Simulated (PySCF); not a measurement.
Isomers of C7H10SSi, mass 154.027 u with the commonest isotopes. Computed with PBE0/pcSseg-1 in PySCF (dipole) on a GFN2-xTB geometry, gas phase. One conformer each, none proved a minimum here; rigid rotors.

**Question.** Order these by rotational constant A, largest first.
A. `[CH2:1]=[CH:2][C@@H:3]([SiH3:4])[c:5]1[cH:6][cH:7][cH:8][s:9]1` with C1–C2–C3–Si4 100°, C2–C3–C5–C6 132°
B. `[CH2:1]=[CH:2][CH2:3][C:4]#[C:5]/[CH:6]=[CH:7]\[S:8][SiH3:9]` with C1–C2–C3–C4 -121°, C6–C7–S8–Si9 180°
C. `C#C[C@@H]1S[SiH2]C12CCC2`
D. `[CH3:1][c:2]1[cH:3][cH:4][c:5]([SH:6])[cH:7][c:8]1[SiH3:9]` with C4–C5–S6–H 180°
E. `[CH2:1]=[CH:2][C:3]1=[CH:4][C:5]([CH3:6])=[CH:7][S:8][SiH2:9]1` with C1–C2–C3–C4 179°

**Answer.** B (4723 MHz), D (2041 MHz), A (1929 MHz), E (1643 MHz), C (1519 MHz).

**Question.** Order these by radius of gyration √(Σ m r²/M), largest first.
A. `C#C[C@@H]1S[SiH2]C12CCC2`
B. `[CH:1]#[C:2][C@H:3]1[CH2:4][CH2:5][CH:6]=[CH:7][S:8][SiH2:9]1` with C2–C3–C4–C5 169°, C3–C4–C5–C6 52°, C4–C5–C6–C7 -90°, C6–C7–S8–Si9 42°
C. `[CH2:1]=[CH:2][C:3]1=[CH:4][C:5]([CH3:6])=[CH:7][S:8][SiH2:9]1` with C1–C2–C3–C4 179°
D. `[CH3:1][c:2]1[cH:3][cH:4][c:5]([SH:6])[cH:7][c:8]1[SiH3:9]` with C4–C5–S6–H 180°
E. `[CH2:1]=[CH:2][C@@H:3]([SiH3:4])[c:5]1[cH:6][cH:7][cH:8][s:9]1` with C1–C2–C3–Si4 100°, C2–C3–C5–C6 132°
F. `[CH2:1]=[CH:2][CH2:3][C:4]#[C:5]/[CH:6]=[CH:7]\[S:8][SiH3:9]` with C1–C2–C3–C4 -121°, C6–C7–S8–Si9 180°

**Answer.** F (3.220 Å), D (2.452 Å), C (2.303 Å), E (2.272 Å), B (2.226 Å), A (2.123 Å).

**Question.** Order these by out-of-plane moment Σ m c² = (Ia + Ib − Ic)/2, largest first.
A. `C#C[C@@H]1S[SiH2]C12CCC2`
B. `[CH2:1]=[CH:2][C@@H:3]([SiH3:4])[c:5]1[cH:6][cH:7][cH:8][s:9]1` with C1–C2–C3–Si4 100°, C2–C3–C5–C6 132°
C. `[CH:1]#[C:2][C@H:3]1[CH2:4][CH2:5][CH:6]=[CH:7][S:8][SiH2:9]1` with C2–C3–C4–C5 169°, C3–C4–C5–C6 52°, C4–C5–C6–C7 -90°, C6–C7–S8–Si9 42°
D. `[CH2:1]=[CH:2][CH2:3][C:4]#[C:5]/[CH:6]=[CH:7]\[S:8][SiH3:9]` with C1–C2–C3–C4 -121°, C6–C7–S8–Si9 180°
E. `[CH3:1][c:2]1[cH:3][cH:4][c:5]([SH:6])[cH:7][c:8]1[SiH3:9]` with C4–C5–S6–H 180°

**Answer.** B (102.63 u·Å²), A (63.28 u·Å²), C (46.97 u·Å²), D (13.22 u·Å²), E (4.46 u·Å²).

```
                  SMILES  point group  Ia (u·Å²)  Ib (u·Å²)  Ic (u·Å²)      κ  μa (D)  μb (D)  μc (D)
C=C[C@@H]([SiH3])c1cccs1           C1     261.98     636.01     692.74  -0.89    0.03    0.12    0.64
C#C[C@@H]1S[SiH2]C12CCC2           C1     332.63     425.13     631.22   0.08    2.37    0.29    0.37
      Cc1ccc(S)cc1[SiH3]            –     247.56     682.79     921.42  -0.74    1.09    0.04    0.01
   C=CC1=CC(C)=CS[SiH2]1           Cs     307.65     513.57     812.23  -0.29    0.32    1.69    0.02
  C#C[C@H]1CCC=CS[SiH2]1           C1     263.12     546.97     716.15  -0.64    0.92    1.60    0.01
     C=CCC#C/C=C\S[SiH3]           C1     107.01    1503.51    1584.09  -0.99    1.05    0.29    0.07
```

Timing: 6 timed runs behind this (PBE0/pcSseg-1 NMR shielding; inputs of 19 atoms) took 39 to 84 s of wall time each (median 81 s), on one thread of Arm Neoverse N1 or Arm Neoverse V2. The hosts were shared, so the times are rough.
